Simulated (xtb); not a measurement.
C₃H₃F₃, SMILES F[C@H]1[C@H](F)[C@H]1F. All values are semi-empirical tight-binding results from xtb (GFN2-xTB unless named), good for trends rather than for accurate numbers. Geometry optimised at GFN2-xTB. The structure was generated by enumeration; whether it is a known compound was not checked.

Optimised geometry:

Bond lengths (Å): F1–C2 1.352, C2–C3 1.508, C2–C5 1.501, C2–H7 1.083, C3–F4 1.352, C3–C5 1.501, C3–H8 1.083, C5–F6 1.355, C5–H9 1.083. Bond angles (°): F1–C2–C3 119.8, F1–C2–C5 117.6, F1–C2–H7 111.5, C3–C2–C5 59.8, C3–C2–H7 119.0, C5–C2–H7 120.4, C2–C3–F4 119.8, C2–C3–C5 59.8, C2–C3–H8 119.0, F4–C3–C5 117.6, F4–C3–H8 111.5, C5–C3–H8 120.4, C2–C5–C3 60.3, C2–C5–F6 118.4, C2–C5–H9 119.3, C3–C5–F6 118.4, C3–C5–H9 119.3, F6–C5–H9 112.2.

The point group as xtb finds it is Cs. The orbital gap comes out as 9.37 eV and the dipole moment comes out as 1.61 D. The zero-point energy is 35.0 kcal/mol, the G − E(el) at 298.15 K (modified RRHO) is 16.6 kcal/mol and the static polarisability (D4 model) is 37.1 bohr³. The solvation energy, GFN2-xTB/ALPB(water) is -3.0 kcal/mol. The solvation energy, GFN2-xTB/ALPB(thf) comes out as -3.9 kcal/mol.

Q: Give the IR lines (harmonic; lines under 4 % of the strongest left out, lines within 3 cm⁻¹ merged). (The exact figures need the calculation; the answer reports its results.)

A: ν (cm⁻¹): 273 (m), 282 (m), 601 (m), 850 (m), 915 (m), 926 (m), 1095 (w), 1126 (m), 1139 (vs), 1189 (s), 1227 (s), 1269 (s), 1431 (w), 3049 (w), 3067 (w) (against the strongest line: vs over 80 %, s over 45 %, m over 15 %, w over 4 %, vw less)

Computed atomic charges and the Wiberg bond orders between heavy atoms:
charges (e) F1 -0.21, C2 0.13, C3 0.13, F4 -0.21, C5 0.12, F6 -0.22, H7 0.08, H8 0.08, H9 0.10. Bond orders F1–C2 0.96, C2–C3 0.93, C3–F4 0.96, C2–C5 0.94, C3–C5 0.94, C5–F6 0.95.
